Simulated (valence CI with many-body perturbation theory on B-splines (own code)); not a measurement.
**Valence orbitals of Rn LXVI**

Level of theory: relativistic CI+MBPT: three valence electrons over a frozen Dirac-Fock core [Ar], radial functions for each j: 9 s, 9 p, 10 d, 8 f, 5 g, 3 h, 1 i, with the one-electron correlation potential Σ1 (screened to all orders), the two-electron term Σ2, the three-electron term Σ3, Breit, model QED; selected single and double excitations, second order for the rest (own B-spline code, finite nucleus).

No measured spectrum was set against this ion. As an estimate, large intervals hold to a few tenths of a per cent, small ones and those within an open d or f shell to about a per cent. The list stops below the first excitations out of the core. Only levels of the ground parity were solved; by the run's estimate the other parity begins above the list, which can be wrong where configurations are misplaced.

These are the spectroscopic orbitals of the CI (the correlating ones are not listed), shaped by the core and the other valence electrons. h is the expectation value of the core's Dirac-Fock operator, without the valence repulsion; Σ1 is computed up to l = 3 at one energy for each symmetry, that of its lowest orbital but kept below the first core excitation, so for empty shells it is not the orbital's own correlation shift; Breit and QED include the response of the core.

```
Orbital  h (hartree)  Σ1 (cm⁻¹)  Breit (cm⁻¹)  QED (cm⁻¹)  ⟨r⟩ (bohr)
  4s1/2      -175.04      -9160         30889       24482      0.2968
  5s1/2      -107.66      -3519         14715       11986      0.4822
  6s1/2      -72.861      -1768          8015        6697      0.7136
  4p1/2      -171.01     -11869         49450        2419      0.2897
  5p1/2      -105.66      -4282         24035        1214      0.4774
  6p1/2       -71.73      -2114         13156         687      0.7110
  4p3/2      -160.81     -10530         26471        4026      0.3096
  5p3/2      -100.66      -4039         13123        2030      0.5021
  6p3/2      -68.916      -2037          8236        1155      0.7408
  3d3/2      -286.65     -22933         58310       -3475      0.1362
  4d3/2       -155.5     -11932         22775        -964      0.2893
  5d3/2      -98.092      -4594         11137        -422      0.4862
  3d5/2      -280.81     -19723         31699        -354      0.1405
  4d5/2      -153.23     -10952         12306         176      0.2946
  5d5/2      -96.951      -4136          5967         140      0.4926
  4f5/2       -148.6     -30821          4188        -894      0.2586
  5f5/2      -94.801     -11677          1813        -417      0.4599
  4f7/2      -147.72     -22419           753        -353      0.2612
  5f7/2      -94.336      -8583           471        -141      0.4629
  5g7/2      -93.082                      419        -143      0.4108
  5g9/2       -92.85                    -21.3        -2.1      0.4125
```

Among the shells of the start configuration 3d3, Σ1 is largest in size for 3d3/2, where it is 0.036 % of h.

Lowest root of each symmetry, sizes in configuration state functions:

```tsv
J	Parity	Roots	Reference	Variational	Second order	Change by selected CI (cm⁻¹)	Change by second order (cm⁻¹)
1/2	even	2	43	3413	803	-7051	-1
3/2	even	3	71	5787	1775	-7252	-1
5/2	even	3	79	6908	6498	-5227	-1
7/2	even	3	66	7622	2053	-6352	-2
9/2	even	2	49	6603	2056	-6192	-1
11/2	even	1	25	4725	2143	-6287	-2
```

Cost: the calculation behind this took 36 s on one thread of AMD EPYC 7B13 (Zen 3). The host was shared with other jobs.
